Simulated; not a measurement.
Gas-phase electronic energies from the program, PBE0-D4/def2-TZVP geometries. CCSD(T)/CBS is the MP2 limit (def2-TZVPP, def2-QZVPP) plus CCSD(T) − MP2 in def2-TZVPP, frozen cores. DFT in def2-TZVPP. B3LYP here is the variant with VWN-RPA as its local correlation; programs differ in this. HSE06 is defined as in plane-wave codes. For Ge, Se outer-core shells are correlated without core-valence functions, which leaves a few kJ/mol of doubt a bond. Scalar relativity is left out up to krypton.

Consider the ligand exchange at a Ge–N bond: `C[N]([SiH3])[GeH3]` + `[SiH3][SeH]` → `[SiH3][Se][GeH3]` + `CN[SiH3]`.

| level | ΔE (kJ/mol) | difference from CCSD(T)/CBS |
| --- | --- | --- |
| revPBE-D4 | -57.6 | -4.5 |
| B97M-V | -52.3 | 0.8 |
| PBE0-D4 | -61.9 | -8.8 |
| B3LYP-D4 | -56.6 | -3.5 |
| HSE06-D4 | -62.2 | -9.1 |
| ωB97M-V | -55.5 | -2.4 |
| BLYP | -59.4 | -6.3 |
| PBE0 | -63.6 | -10.5 |
| HSE06 | -63.8 | -10.7 |
| MP2/def2-SVP | -45.1 | 8.0 |
| HF/def2-TZVPP | -58.5 | -5.4 |
| MP2/def2-TZVPP | -51.0 | 2.1 |
| CCSD/def2-TZVPP | -49.6 | 3.5 |
| MP2/def2-QZVPP | -53.3 | -0.2 |
| SCS-MP2/def2-QZVPP | -50.9 | 2.2 |
| MP2/CBS(def2) | -55.5 | -2.4 |
| CCSD(T)/CBS | -53.1 | 0 |

Largest T1 diagnostic among the species: 0.011.

Leaving LDA and LC-ωPBE aside and taking each functional with its dispersion term where it has one, the values spread over 9.9 kJ/mol, from HSE06-D4 to B97M-V. LDA lies +7.6 kJ/mol from PBE without D4. At CCSD(T), def2-SVP lies +11.1 kJ/mol from the extrapolated value and def2-TZVPP +4.5 kJ/mol.

CCSD(T)/CBS has its own doubt, a few kJ/mol and more with outer-core shells, so smaller differences from it don't rank the levels.

Wall-clock times of runs on species here (6 to 13 atoms): revPBE-D4/def2-TZVPP single point (4 runs), 0.9 to 11 s each on 2 to 4 threads; HSE06-D4/def2-TZVPP single point, 4.1 s on 2 threads; LC-wPBE/def2-TZVPP single point, 14 s on 4 threads; PBE0-D4/def2-TZVP vibrational analysis (4 runs), 33 s to 9.5 min each on 2 to 4 threads. They ran on AMD EPYC or Intel Xeon Platinum 8581C (where recorded). Some hosts were shared with other jobs. The program was a development build.
